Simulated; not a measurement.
Reactions of C₂H₅NSn, SMILES `[CH3][SnH2][C]#N`.

Gas-phase electronic energies from the program, PBE0-D4/def2-TZVP geometries. CCSD(T)/CBS adds triple-zeta CCSD(T) − MP2 to the extrapolated MP2 energy (def2 sets, frozen cores). This one scheme is used for every species. Elements past krypton have def2 core potentials. For Sn outer-core shells are correlated without core-valence functions, which leaves a few kJ/mol of doubt a bond. One conformer a species, not always the lowest.

Problem. Order these by ΔE at CCSD(T)/CBS, lowest first. (Best estimate.)
A. `[CH3][SnH2][C]#N` + `CCO` → `CC[O][SnH2][CH3]` + `C#N`
B. `[CH3][SnH2][C]#N` + HCl → `[CH3][SnH2][Cl]` + `C#N`
C. `[CH3][SnH2][C]#N` + `C[SiH](O)O` → `CC[SiH](O)O` + `N#[C][SnH3]`

Solution. B (-63.2 kJ/mol), A (+10.4 kJ/mol), C (+49.8 kJ/mol).

Largest T1 diagnostic: 0.014, for `N#[C][SnH3]`.

Wall times of runs on species here: PBE0-D4/def2-TZVP vibrational analysis (8 runs), 1.5 s to 3.3 min each. They ran on 2 to 4 threads (processor not recorded). Development build of the program.
